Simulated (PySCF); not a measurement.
# Where the electron goes

Compound: fac-W(AsH3)3(CO)3, C3H9As3O3W (singlet state).
Structure used (PBE0-D3(BJ)/def2-SVP), in Å, numbered top down from 1:
```xyz
19
C3H9As3O3W angstrom
W     -0.390   -0.393   -0.375
As    -0.648   -0.100    2.188
H      0.509   -0.387    3.134
H     -1.680   -0.916    2.940
H     -1.017    1.242    2.801
C     -0.199   -0.641   -2.342
O     -0.092   -0.793   -3.482
As     2.178   -0.648   -0.122
H      2.822   -0.931    1.227
H      3.124    0.479   -0.508
H      2.904   -1.739   -0.884
C     -2.361   -0.206   -0.590
O     -3.505   -0.104   -0.719
As    -0.141    2.170   -0.679
H     -0.945    2.882   -1.747
H      1.197    2.805   -1.028
H     -0.476    3.135    0.449
C     -0.606   -2.360   -0.151
O     -0.736   -3.501   -0.026
```

The calculation used TDDFT B3LYP/def2-SVPD, vertical, gas phase, core orbitals frozen in the response, def2 core potentials past Kr in PySCF 2.14.0, density-fitted response routines. Spin–orbit coupling is left out.

Kohn–Sham orbitals with the atoms that hold most of them (Löwdin shares over 4%, at most four atoms; ? is withheld):

| orbital | ε (eV) | atoms |
| --- | --- | --- |
| HOMO-3 | -8.88 | As8 31%, W1 16%, As2 13%, H11 6% |
| HOMO-2 | -5.81 | W1 50%, C18 6%, C6 6%, C12 6% |
| HOMO-1 | -5.77 | W1 51%, C12 9%, O13 8%, C6 7% |
| HOMO | -5.76 | W1 51%, C18 9%, O19 8%, C6 6% |
| LUMO | -1.23 | ? |
| LUMO+1 | -1.20 | W1 12%, As2 9%, As8 9%, As14 8% |
| LUMO+2 | -1.19 | W1 12%, C18 9%, As8 9%, As14 9% |

Task: Which atoms hold the LUMO, and with what shares?

Result: As14 (bonded to W and 3 H) 15%; As2 (bonded to W and 3 H) 14%; As8 (bonded to W and 3 H) 14%; H15 (bonded to As) 8%. By element: arsenic 43%, hydrogen 8% or more.

Within 0.005 eV of a neighbour in this list lie HOMO-1/HOMO and LUMO+1/LUMO+2.

Task: The HOMO–LUMO gap is 4.53 eV. Where does the response calculation put the lowest singlet, and from which orbitals?

Result: S1 is at 3.51 eV (f = 0.0000), 1.02 eV below the gap, made of HOMO-1/HOMO→LUMO+1/LUMO+2 (≥92%). S1/S2/S3 lie within about 0.01 eV of each other. Its leading pair isn't HOMO and LUMO; the energies of that pair differ by 4.57 eV. 

For S1 the Löwdin share of tungsten is 51% in HOMO-1 and 12% in LUMO+1.

Next come S2 at 3.51 eV (f 0.0001), HOMO-2→LUMO+1/LUMO+2 (≥42%), HOMO-1/HOMO→LUMO (≥15%); S3 at 3.52 eV (f 0.0001), HOMO-2→LUMO+1/LUMO+2 (≥43%), HOMO-1/HOMO→LUMO+1/LUMO+2 (≥27%); S4 at 3.61 eV (f 0.0026), HOMO-1/HOMO→LUMO+1/LUMO+2 (≥78%), HOMO-2→LUMO (9%); S5 at 3.62 eV (f 0.0000), HOMO-1/HOMO→LUMO (≥69%), HOMO-2→LUMO+1/LUMO+2 (≥24%).

Orbitals of the list HOMO-3 to LUMO+2 that lie within 0.01 eV of each other are written together with a slash and their weights summed (≥ marks a lower bound); for degenerate orbitals outside that list single weights are arbitrary.

Löwdin shares depend on the basis, the more so with diffuse functions.

On 2 threads, AMD EPYC 9R45 (x86_64), no GPU, shared host with 96 logical CPUs at a one-minute load of 98, this took 90 s wall, 3.4 min CPU (grids of density and orbitals included) and 2.6 GiB of memory at its peak.
